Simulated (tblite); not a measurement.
Species: C6H5N2O (doublet state).
SMILES with atom numbers: `[N:1]=[CH:2][CH2:3]/[C:4]([CH:5]=[O:6])=[CH:7]/[C:8]#[N:9]` (hydrogens: H10 on C2; H11, H12 on C3; H13 on C5; H14 on C7)
Bond orders are those of one Lewis drawing.

Computed with GFN2-xTB (tblite), gas phase: L-BFGS steps from a force-field or distance-geometry start until the largest atomic force falls under 0.01 eV/Å.

Step 151: E = -683.2449 eV
```
atom  x, y, z in Å  |  force x, y, z in eV/Å
N1     -1.6174    0.4880   -1.8233   -0.004   0.039   0.063
C2     -1.9789    0.4057   -0.6670   -0.080  -0.005  -0.020
C3     -1.1578    0.1197    0.5946   -0.017   0.018  -0.014
C4      0.2789   -0.1374    0.2816   -0.012  -0.016  -0.014
C5      0.7526   -1.5247    0.4462    0.015  -0.014   0.021
O6      0.0518   -2.4283    0.8218    0.043   0.016   0.002
C7      1.0765    0.8362   -0.1967    0.010   0.008   0.044
C8      2.4391    0.6916   -0.5036   -0.039  -0.057  -0.011
N9      3.5579    0.6259   -0.7490    0.020  -0.018  -0.001
H10    -3.0408    0.5473   -0.3992    0.096  -0.036   0.002
H11    -1.5896   -0.7604    1.0787    0.007  -0.007  -0.021
H12    -1.2716    0.9823    1.2569   -0.023  -0.009  -0.026
H13     1.8179   -1.6780    0.1933   -0.038   0.046  -0.005
H14     0.6808    1.8316   -0.3565    0.020   0.036  -0.020
```

Step 152: E = -683.2465 eV
```
atom  x, y, z in Å  |  force x, y, z in eV/Å
N1     -1.5816    0.5667   -1.8166   -0.092   0.034   0.277
C2     -1.9635    0.4485   -0.6671    0.025  -0.014  -0.156
C3     -1.1633    0.0995    0.5928   -0.037  -0.015  -0.024
C4      0.2773   -0.1488    0.2883   -0.013   0.019  -0.005
C5      0.7680   -1.5249    0.4855   -0.034  -0.002   0.006
O6      0.0716   -2.4349    0.8534    0.018  -0.007   0.026
C7      1.0597    0.8236   -0.2171   -0.016   0.041   0.011
C8      2.4217    0.6891   -0.5305   -0.029  -0.050   0.006
N9      3.5397    0.6298   -0.7812    0.014  -0.017  -0.002
H10    -3.0256    0.5888   -0.4047    0.072  -0.022  -0.025
H11    -1.6040   -0.8051    1.0251    0.021   0.046  -0.023
H12    -1.2820    0.9265    1.3006   -0.029  -0.040  -0.066
H13     1.8377   -1.6661    0.2586    0.044   0.042  -0.020
H14     0.6437    1.8069   -0.4092    0.055  -0.015  -0.006
```

Question: Estimate the geometry and energy of step 153. (The exact step hangs on the optimiser's Hessian estimate; all steps are aligned on step 152, rigid shifts and turns removed.)

Answer: E = -683.2479 eV, largest force 0.266 eV/Å
```
atom  x, y, z in Å  |  force x, y, z in eV/Å
N1     -1.5835    0.5875   -1.8127   -0.096   0.044   0.244
C2     -1.9654    0.4563   -0.6650    0.032  -0.017  -0.183
C3     -1.1641    0.0984    0.5882    0.016  -0.041  -0.033
C4      0.2763   -0.1503    0.2849   -0.025   0.013   0.033
C5      0.7707   -1.5226    0.4928   -0.027  -0.022  -0.013
O6      0.0731   -2.4358    0.8497    0.018  -0.020   0.038
C7      1.0590    0.8197   -0.2210    0.018   0.052  -0.025
C8      2.4206    0.6835   -0.5347   -0.009  -0.030   0.012
N9      3.5390    0.6274   -0.7842    0.008  -0.025  -0.004
H10    -3.0262    0.5845   -0.3968    0.032  -0.006  -0.042
H11    -1.6029   -0.8084    1.0110   -0.022  -0.027   0.022
H12    -1.2842    0.9170    1.3021   -0.025   0.016  -0.017
H13     1.8452   -1.6576    0.2826    0.032   0.037  -0.015
H14     0.6418    1.7999   -0.4191    0.047   0.027  -0.017
```

The energy changes by -0.0015 eV. The first-order estimate −F·Δx gives -0.0023 eV and the mean of the old and new forces, exact on a quadratic surface, -0.0015 eV. The step makes an angle of 82° with the force vector and moves no atom by more than 0.026 Å.

The cost below is that of the whole relaxation. The run took 1.1 s of wall time on Arm Neoverse V2, one thread, on a shared host.
